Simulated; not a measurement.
Isomers of C$_{7}$H$_{10}$, relaxed with PBE0-D4/def2-TZVP; electronic energies, one conformer each and not always the lowest. Functionals use def2-TZVPP; CBS adds triple-zeta CCSD(T) − MP2 to the MP2 limit of def2-TZVPP and def2-QZVPP.

**Question.** Order them by energy at frozen-core CCSD(T)/CBS, lowest first. (Estimate.)
A. `C/C=C1\C=CCC1`
B. `C1=C[C@H]2CC[C@@H]1C2`
C. `C=C1CCCC1=C`

**Answer.** B (0.0 kJ/mol), A (8.9 kJ/mol), C (21.7 kJ/mol).

**Question.** How do B3LYP, B3LYP-D4, HF/CBS(def2), ωB97M-V place them (kJ/mol, against `C1=C[C@H]2CC[C@@H]1C2`)? (Best estimate.)

**Answer.** The calculation gave: 
```
         isomer  B3LYP  B3LYP-D4  HF/CBS(def2)  ωB97M-V
  `C=C1CCCC1=C`  -12.7      -6.8          -8.8     21.4
`C/C=C1\C=CCC1`  -31.4     -22.2         -24.8      9.6
```

B3LYP here is the variant with VWN-RPA as its local correlation; programs differ in this.

Wall-clock times of runs on species here: PBE0-D4/def2-TZVP relaxation (3 runs), 11 to 45 s each. They ran on one NVIDIA H100 GPU, with 2 threads of AMD EPYC 7R13. Shared hosts and GPUs; development build.
